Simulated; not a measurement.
Reactions of H6O3SSi2, SMILES `O[SiH2]S[SiH](O)O`.

Gas-phase electronic energies from the program, PBE0-D4/def2-TZVP geometries. CBS: MP2 limit from def2 TZ/QZ plus the TZ coupled-cluster correction, frozen cores. This one scheme is used for every species. DFT in def2-TZVPP. Open shells (•) are unrestricted, without spin–orbit coupling. def2 core potentials past Kr. For W outer-core shells are correlated without core-valence functions, which leaves a few kJ/mol of doubt a bond. Scalar relativity is left out up to krypton. One conformer a species, not always the lowest.

```json
{"reaction": "`O[SiH2]S[SiH](O)O` + H₂ → `O[SiH](O)S[SiH3]` + H₂O", "PBE0-D4 (kJ/mol)": "80", "ωB97M-V (kJ/mol)": "88", "CCSD(T)/CBS(def2) (kJ/mol)": "83"}
{"reaction": "`O[SiH2]S[SiH](O)O` + `N[SiH2][SiH3]` → `O[SiH2]N[SiH2][SiH3]` + `O[SiH](O)S`", "PBE0-D4 (kJ/mol)": "11", "ωB97M-V (kJ/mol)": "4", "CCSD(T)/CBS(def2) (kJ/mol)": "3"}
{"reaction": "`O[SiH2]S[SiH](O)O` + `C=C[SiH2][SiH2]S` → `C=C[SiH](O)S[SiH2]O` + `O[SiH2][SiH2]S`", "PBE0-D4 (kJ/mol)": "26", "ωB97M-V (kJ/mol)": "25", "CCSD(T)/CBS(def2) (kJ/mol)": "26"}
{"reaction": "`O[SiH2]S[SiH](O)O` → `O[SiH2][S]`• + `O[SiH]O`•", "PBE0-D4 (kJ/mol)": "407", "ωB97M-V (kJ/mol)": "423", "CCSD(T)/CBS(def2) (kJ/mol)": "422"}
{"reaction": "`O[SiH2]S[SiH](O)O` + `NBO` → `OBN[SiH2]O` + `O[SiH](O)S`", "PBE0-D4 (kJ/mol)": "36", "ωB97M-V (kJ/mol)": "29", "CCSD(T)/CBS(def2) (kJ/mol)": "27"}
{"reaction": "`O[SiH2]S[SiH](O)O` + `N[Si](F)(F)F` → `O[SiH](O)N[Si](F)(F)F` + `O[SiH2]S`", "PBE0-D4 (kJ/mol)": "2", "ωB97M-V (kJ/mol)": "-5", "CCSD(T)/CBS(def2) (kJ/mol)": "-5"}
{"reaction": "`O[SiH2]S[SiH](O)O` + `[CH3][ZnH]` → `O[SiH2][CH2][ZnH]` + `O[SiH](O)S`", "PBE0-D4 (kJ/mol)": "61", "ωB97M-V (kJ/mol)": "56", "CCSD(T)/CBS(def2) (kJ/mol)": "56"}
{"reaction": "`O[SiH2]S[SiH](O)O` + `CNC` → `CN(C)[SiH](O)O` + `O[SiH2]S`", "PBE0-D4 (kJ/mol)": "14", "ωB97M-V (kJ/mol)": "6", "CCSD(T)/CBS(def2) (kJ/mol)": "6"}
{"reaction": "`O[SiH2]S[SiH](O)O` + `[NH]=[W](=[NH])([NH2])[Cl]` → `O[SiH](O)S[SiH2]Cl` + `[NH]=[W](=[NH])([NH2])[OH]`", "PBE0-D4 (kJ/mol)": "48", "ωB97M-V (kJ/mol)": "48", "CCSD(T)/CBS(def2) (kJ/mol)": "52"}
{"reaction": "`O[SiH2]S[SiH](O)O` + `O[Si](F)(Cl)Cl` → `O[SiH2]O[Si](F)(Cl)Cl` + `O[SiH](O)S`", "PBE0-D4 (kJ/mol)": "-36", "ωB97M-V (kJ/mol)": "-46", "CCSD(T)/CBS(def2) (kJ/mol)": "-49"}
```

Largest T1 diagnostic: 0.020, for `[NH]=[W](=[NH])([NH2])[OH]`.

Wall times of runs on species here (2 to 15 atoms): PBE0-D4/def2-TZVPP single point (26 runs), 0.05 to 15 s each on 2 to 4 threads, plus one NVIDIA H100 GPU for 6 of the runs; wB97M-V/def2-TZVPP single point (26 runs), 0.15 to 39 s each on 2 to 4 threads, plus one NVIDIA H100 GPU for 6 of the runs; CCSD(T)/def2-TZVPP single point (24 runs), 0.1 s to 8.8 min each on 2 to 4 threads, plus one NVIDIA H100 GPU for 9 of the runs; PBE0-D4/def2-TZVP vibrational analysis (18 runs), 0.15 s to 4.2 min each on 2 to 4 threads, plus one NVIDIA H100 GPU for 2 of the runs. They ran on various AMD EPYC and Arm Neoverse processors (where recorded). Some hosts and some GPUs were shared, so the times are rough. The program was a development build.
